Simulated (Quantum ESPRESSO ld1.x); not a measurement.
Input file for ld1.x (Quantum ESPRESSO 7.5):

```
 &input
    atom='U',
    iswitch=1,
    rel=1,
    lsd=1,
    dft='PZ',
    config='[Xe] 4f14 5d4',
    verbosity='high',
    prefix='ld1',
    max_out_wfc=37,
    file_charge='ld1.rho',
 /
```

Command: `OMP_NUM_THREADS=1 ld1.x < ld1.in > ld1.out`

It prints, in part:

```
     Program LD1 v.7.5 starts

     --------------------------- All-electron run ----------------------------

     scalar relativistic calculation

     atomic number is 92.00
     dft =PZ   lsd =1 sic =0 latt =0  beta=0.20 tr2=1.0E-14
     Exchange-correlation= PZ
                           (   1   1   0   0   0   0   0)
     mesh =2141 r(mesh) =  99.30654 a.u. xmin = -8.00 dx = 0.00800
     1 Ry =  13.60569312 eV, c = 137.03599908

     n l     nl                  e(Ry)          e(Ha)          e(eV)
     1 0     1S 1( 1.00)   -8559.963105344   -4279.981552672-116464.2311555
     2 0     2S 1( 1.00)   -1626.779433357    -813.389716678 -22133.4617491
     2 1     2P 1( 3.00)   -1356.581327750    -678.290663875 -18457.2292417
     3 0     3S 1( 1.00)    -434.307262438    -217.153631219  -5909.0513338
     3 1     3P 1( 3.00)    -359.333814198    -179.666907099  -4888.9856047
     4 0     4S 1( 1.00)    -133.634037392     -66.817018696  -1818.1837035
     4 1     4P 1( 3.00)    -109.064479961     -54.532239980  -1483.8978450
     3 2     3D 1( 5.00)    -294.519612640    -147.259806320  -4007.1434683
     5 0     5S 1( 1.00)     -52.322202327     -26.161101164   -711.8798284
     5 1     5P 1( 3.00)     -44.179615525     -22.089807762   -601.0942911
     4 2     4D 1( 5.00)     -84.452132750     -42.226066375  -1149.0298018
     4 3     4F 1( 7.00)     -58.387800481     -29.193900240   -794.4064955
     5 2     5D 1( 4.00)     -35.380462690     -17.690231345   -481.3757179
     1 0     1S 2( 1.00)   -8559.960110038   -4279.980055019-116464.1904022
     2 0     2S 2( 1.00)   -1626.704548318    -813.352274159 -22132.4428862
     2 1     2P 2( 3.00)   -1356.515310971    -678.257655485 -18456.3310377
     3 0     3S 2( 1.00)    -434.265290167    -217.132645084  -5908.4802720
     3 1     3P 2( 3.00)    -359.289784138    -179.644892069  -4888.3865452
     4 0     4S 2( 1.00)    -133.559602270     -66.779801135  -1817.1709621
     4 1     4P 2( 3.00)    -108.988940157     -54.494470078  -1482.8700736
     3 2     3D 2( 5.00)    -294.459364127    -147.229682063  -4006.3237455
     5 0     5S 2( 1.00)     -51.987027498     -25.993513749   -707.3195425
     5 1     5P 2( 3.00)     -43.804942529     -21.902471264   -595.9966053
     4 2     4D 2( 5.00)     -84.364190414     -42.182095207  -1147.8332853
     4 3     4F 2( 7.00)     -58.294675631     -29.147337815   -793.1394673
     5 2     5D 2( 0.00)     -34.990359341     -17.495179671   -476.0680915

     final scf error:  4.7E-15 reached in  27 iterations

     Etot =  -55653.322306 Ry,  -27826.661153 Ha, -757202.024575 eV
     Total magnetization:    4.00 Bohr mag.

     Ekin =   65569.747670 Ry,   32784.873835 Ha,  892121.864950 eV
     Encl = -138709.767593 Ry,  -69354.883797 Ha,-1887242.531039 eV
     Eh   =   18369.236011 Ry,    9184.618005 Ha,  249926.188065 eV
     Exc  =    -882.538393 Ry,    -441.269197 Ha,  -12007.546551 eV
```

Run on one thread of a shared host, so times are rough (Intel(R) Xeon(R) Processor @ 2.60GHz): 0.79 s of CPU time, 0.81 s wall, 27 iterations on 2141 mesh points.
